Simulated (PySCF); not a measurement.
**Ionisation energy of Sg⁹⁵⁺ by level of theory**

Sg⁹⁵⁺ [Ne] 3s1 (2S) → Sg⁹⁶⁺ [Ne] (1S), as a difference of total energies. All numbers are calculated (PySCF 2.14, no relativity, point nucleus, in an uncontracted even-tempered set (16 s from 41 bohr⁻², ratio 2.5; 10 p from 53 bohr⁻², ratio 2.5; 4 d from 190 bohr⁻², ratio 2.7; 4 f from 280 bohr⁻², ratio 2.7)). Correlated levels: outer shells: 1s2 frozen; virtual orbitals above 40 to 60 times the deepest correlated orbital energy dropped. The calculations carry no spin-orbit coupling.

| method | ionisation energy (eV) |
| --- | --- |
| UHF | 14549.2 |
| LDA | 14553.5 |
| PBE0 | 14558.0 |
| r2SCAN | 14546.4 |
| r2SCAN0 | 14547.3 |
| MP2 (outer shells) | 14549.9 |
| SCS-MP2 (outer shells) | 14549.8 |

**Question.** Estimate what PBEsol gives.

**Answer.** 14555.6 eV, closest to LDA among the rows shown.

**Question.** Estimate what PBE gives.

**Answer.** 14560.7 eV, closest to PBE0 among the rows shown.

The gap to the reference is mostly relativistic.

For comparison: 17500 ± 400 eV (theoretical estimate listed by NIST; NIST Atomic Spectra Database, ionization energies).
